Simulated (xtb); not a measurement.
xtb input (GFN2-xTB):

```bash
xtb mol.xyz --gfn 2 --ohess tight --chrg 0 --uhf 1
```
mol.xyz:
```
4

C     -0.04084742    -0.31615350    -0.25277084
F     -0.09552893    -1.04544048     0.81864763
Cl    -1.41764036     0.77255048    -0.33984853
Cl     1.55040079     0.53287934    -0.30267997
```

Output:

```
           -------------------------------------------------
          |                Calculation Setup                |
           -------------------------------------------------

           -------------------------------------------------
          |                 G F N 2 - x T B                 |
           -------------------------------------------------

        Reference                      10.1021/acs.jctc.8b01176
      * Hamiltonian:
        H0-scaling (s, p, d)           1.850000    2.230000    2.230000
        zeta-weighting                 0.500000
      * Dispersion:
        s8                             2.700000
        a1                             0.520000
        a2                             5.000000
        s9                             5.000000
      * Repulsion:
        kExp                           1.500000    1.000000
        rExp                           1.000000
      * Coulomb:
        alpha                          2.000000
        third order                    shell-resolved
        anisotropic                    true
        a3                             3.000000
        a5                             4.000000
        cn-shift                       1.200000
        cn-exp                         4.000000
        max-rad                        5.000000

          ...................................................
          :                      SETUP                      :
          :.................................................:
          :  # basis functions                  28          :
          :  # atomic orbitals                  26          :
          :  # shells                           10          :
          :  # electrons                        25          :
          :  max. iterations                   250          :
          :  Hamiltonian                  GFN2-xTB          :
          :  restarted?                      false          :
          :  GBSA solvation                  false          :
          :  PC potential                    false          :
          :  electronic temp.          300.0000000     K    :
          :  accuracy                    1.0000000          :
          :  -> integral cutoff          0.2500000E+02      :
          :  -> integral neglect         0.1000000E-07      :
          :  -> SCF convergence          0.1000000E-05 Eh   :
          :  -> wf. convergence          0.1000000E-03 e    :
          :  Broyden damping             0.4000000          :
          :  net charge                          0          :
          :  unpaired electrons                  1          :
          ...................................................

 iter      E             dE          RMSdq      gap      omega  full diag
   1    -15.8894858 -0.158895E+02  0.453E+00    4.41       0.0  T
   2    -15.9034032 -0.139175E-01  0.300E+00    4.72       1.0  T
   3    -15.9088637 -0.546049E-02  0.169E+00    4.61       1.0  T
   4    -15.9109488 -0.208507E-02  0.267E-01    4.70       1.0  T
   5    -15.9110080 -0.591915E-04  0.199E-01    4.68       1.0  T
   6    -15.9110921 -0.841139E-04  0.100E-01    4.70       1.0  T
[...]
molecular quadrupole (traceless):
                xx          xy          yy          xz          yz          zz
 q only:        0.024      -0.037      -0.279       0.070       0.874       0.255
  q+dip:        0.883      -0.154      -0.709       0.147       1.596      -0.174
   full:        1.299      -0.192      -0.756       0.153       1.558      -0.543

           -------------------------------------------------
          |                Geometry Summary                 |
           -------------------------------------------------

      molecular mass/u    :      101.9150142
   center of mass at/Å    :        0.0188934       0.2088737      -0.1132313
  moments of inertia/u·Å² :        0.6822947E+02   0.1534266E+03   0.2190565E+03
rotational constants/cm⁻¹ :        0.2470726E+00   0.1098743E+00   0.7695563E-01

 * 3 selected distances

     #   Z          #   Z                                           value/Å
     1   6 C        2   9 F                                       1.3434388 (min)
     1   6 C        3  17 Cl                                      1.7041422
     1   6 C        4  17 Cl                                      1.7042582 (max)

 * 2 distinct bonds (by element types)

   Z      Z             #   av. dist./Å        max./Å        min./Å
   6 C    9 F           1     1.3434388     1.3434388     1.3434388
   6 C   17 Cl          2     1.7042002     1.7042582     1.7041422

           -------------------------------------------------
          |               Frequency Printout                |
           -------------------------------------------------
 projected vibrational frequencies (cm⁻¹)
eigval :       -0.00    -0.00    -0.00     0.00     0.00     0.00
eigval :      252.99   340.20   380.33   589.12   809.21  1077.30
 reduced masses (amu)
   1: 26.09   2: 26.38   3: 29.59   4: 30.29   5: 32.46   6: 33.75   7: 30.21   8: 25.47
   9: 17.86  10: 23.74  11: 15.37  12: 14.53
 IR intensities (km·mol⁻¹)
   1:  0.10   2:  0.12   3:  0.26   4:  0.21   5:  0.04   6:  0.10   7:  0.14   8: 18.32
   9:  1.18  10:  3.17  11: 22.80  12:156.85
 Raman intensities (Ä⁴*amu⁻¹)
   1:  0.00   2:  0.00   3:  0.00   4:  0.00   5:  0.00   6:  0.00   7:  0.00   8:  0.00
   9:  0.00  10:  0.00  11:  0.00  12:  0.00
 output can be read by thermo (or use thermo option).
 writing <g98.out> molden fake output.
 recommended (thermochemical) frequency scaling factor: 1.0
           -------------------------------------------------
          |             Thermodynamic Functions             |
           -------------------------------------------------

cs  symmetry found (for desy threshold:  0.10E+00) used in thermo
Note: The following floating-point exceptions are signalling: IEEE_UNDERFLOW_FLAG IEEE_DENORMAL
normal termination of xtb

          ...................................................
          :                      SETUP                      :
          :.................................................:
          :  # frequencies                           6      :
          :  # imaginary freq.                       0      :
          :  linear?                             false      :
          :  only rotor calc.                    false      :
          :  symmetry                               cs      :
          :  rotational number                       1      :
          :  scaling factor                  1.0000000      :
          :  rotor cutoff                   50.0000000 cm⁻¹ :
          :  imag. cutoff                  -20.0000000 cm⁻¹ :
          :.................................................:

    mode    ω/cm⁻¹     T·S(HO)/kcal·mol⁻¹    T·S(FR)/kcal·mol⁻¹   T·S(vib)
   ------------------------------------------------------------------------
       1    252.99    -0.50973 ( 99.85%)    -0.57611 (  0.15%)    -0.50983
   ------------------------------------------------------------------------

   temp. (K)  partition function   enthalpy   heat capacity  entropy
                                   cal/mol     cal/K/mol   cal/K/mol   J/K/mol
 298.15  VIB   2.28                  911.571      6.854      4.697
         ROT  0.116E+06              888.752      2.981     26.150
         INT  0.264E+06             1800.324      9.835     30.846
         TR   0.995E+27             1481.254      4.968     39.757
         TOT                        3281.5776    14.8033    70.6027   295.4015

       T/K    H(0)-H(T)+PV         H(T)/Eh          T*S/Eh         G(T)/Eh
   ------------------------------------------------------------------------
    298.15    0.522953E-02    0.130873E-01    0.335456E-01   -0.204583E-01
   ------------------------------------------------------------------------

         :::::::::::::::::::::::::::::::::::::::::::::::::::::
         ::                  THERMODYNAMIC                  ::
         :::::::::::::::::::::::::::::::::::::::::::::::::::::
         :: total free energy         -15.914609351426 Eh   ::
         ::.................................................::
         :: total energy              -15.894151015110 Eh   ::
         :: zero point energy           0.007857739997 Eh   ::
         :: G(RRHO) w/o ZPVE           -0.028316076313 Eh   ::
         :: G(RRHO) contrib.           -0.020458336316 Eh   ::
         :::::::::::::::::::::::::::::::::::::::::::::::::::::

optimized geometry written to: xtbopt.xyz

           -------------------------------------------------
          | TOTAL ENERGY              -15.894151015110 Eh   |
          | TOTAL ENTHALPY            -15.881063748298 Eh   |
          | TOTAL FREE ENERGY         -15.914609351426 Eh   |
          | GRADIENT NORM               0.000058165833 Eh/α |
          | HOMO-LUMO GAP               4.545925324503 eV   |
           -------------------------------------------------

------------------------------------------------------------------------
------------------------------------------------------------------------
 total:
 SCF:
 ANC optimizer:
 analytical hessian:
```
